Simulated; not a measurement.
Harmonic frequencies (cm⁻¹) at PBE0-D4/def2-TZVP from the program: 75, 88, 135, 172, 244, 274, 409, 456, 464, 685, 698, 727, 791, 876, 876, 940, 2154, 2166, 2171, 2175, 3889.

Each molecule was computed in one conformer, which needn't be the lowest.

Which molecule is it?
A. `[F][GeH]([F])[SiH3]`
B. `[OH][GeH]([Cl])[GeH3]`
C. `[NH2][GeH2][NH2]`
D. `[OH][GeH]([F])[GeH3]`

B.

Wall-clock times of runs on species here: PBE0-D4/def2-TZVP vibrational analysis (4 runs), 41 s to 2.8 min each. They ran on 2 to 4 threads of Arm Neoverse V1 or Arm Neoverse V2 (where recorded). Some shared hosts; development build.
